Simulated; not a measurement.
Question: The mean radii <r> (bohr) of the occupied orbitals of an atom or ion are listed with their occupations. Method: Dirac Kohn-Sham, Wu-Cohen GGA, spin-unpolarised, spherical densities, finite nucleus; Fermi nuclear charge, rms radius of each element as measured or else 0.836 A^(1/3) + 0.57 fm; computed with a radial shooting solver on a logarithmic mesh with Libxc functionals.

orbital  occ.       <r>
1s1/2       2  0.009321
2s1/2       2   0.03817
2p1/2       2   0.02928
2p3/2       4   0.04324
3s1/2       2    0.1017
3p1/2       2   0.09357
3p3/2       4    0.1185
3d3/2       4    0.1008
3d5/2       6    0.1074
4s1/2       2    0.2183
4p1/2       2    0.2133
4p3/2       4    0.2584
4d3/2       4    0.2494
4d5/2       6    0.2611
4f5/2       6    0.2401
4f7/2       8    0.2455
5s1/2       2    0.4300
5p1/2       2    0.4352
5p3/2       4    0.5223
5d3/2       4    0.5488
5d5/2       6    0.5740
6s1/2       2    0.8650
6p1/2       2    0.9146
5f5/2       6    0.6502
5f7/2       8    0.6655
6p3/2       4     1.137
6d3/2       4     1.420
6d5/2       6     1.523
7s1/2       2     2.069
7p1/2       1     2.501
7p3/2       2     3.589

Name the element and its charge. Open shells, if any, are shared by 2j + 1.

Answer: Z = 115, moscovium, charge 0: Mc in [Rn] 5f14 6d10 7s2 7p3. The 1s radius gives Z: for a bare nucleus <r> = (2 gamma + 1)/(2Z) with gamma = sqrt(1 - (Z/c)^2), 0.009077 bohr for Z = 115, and screening makes it slightly larger (0.009321 here). The occupations add up to 115, and the charge is Z minus that.

Cost: the calculation behind this took 0.31 s of wall time on one thread (processor not recorded).
